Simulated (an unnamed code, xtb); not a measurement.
Final energies of ethylmethylamine (drawn as CCNC), multiplicity 1 in kcal/mol relative to the start "bond N3-H10 stretched by 0.9 A", each level at its own relaxed geometry (xtb for GFN2-xTB, else the unnamed code in def2-TZVP; the unnamed code runs restricted). An optimiser finds the nearest stationary point, so a lower structure may exist.

The structure taken as zero, at B3LYP (VWN5)-D3(BJ)/def2-TZVP:

```xyz
13

C     -1.8580    -0.0357     0.2303
C     -0.4536    -0.4352    -0.1941
N      0.5077     0.6167     0.1059
C      1.8761     0.2637    -0.2353
H     -2.1599     0.8889    -0.2643
H     -2.5774    -0.8172    -0.0212
H     -1.9096     0.1265     1.3107
H     -0.1813    -1.3960     0.2785
H     -0.4292    -0.6083    -1.2750
H      0.4483     0.8575     1.0889
H      2.5510     1.0642     0.0714
H      1.9634     0.1523    -1.3190
H      2.2229    -0.6772     0.2236
```
Charge 0, spin multiplicity 1.

```tsv
start	ends at B3LYP (VWN5)-D3(BJ) as	GFN2-xTB	B3LYP (VWN5)-D3(BJ)
bond N3-H10 stretched by 0.9 A	same bonds (C1)	0.0	0.0
positions of C2 and N3 exchanged	lost C–C, C–H, C–H, N–C …; formed C–N, C–C, C–H, N–H … (bonds: 1 C–C, 7 C–H, 2 C–N, 2 H–N) (C1)	73.0	62.2
```
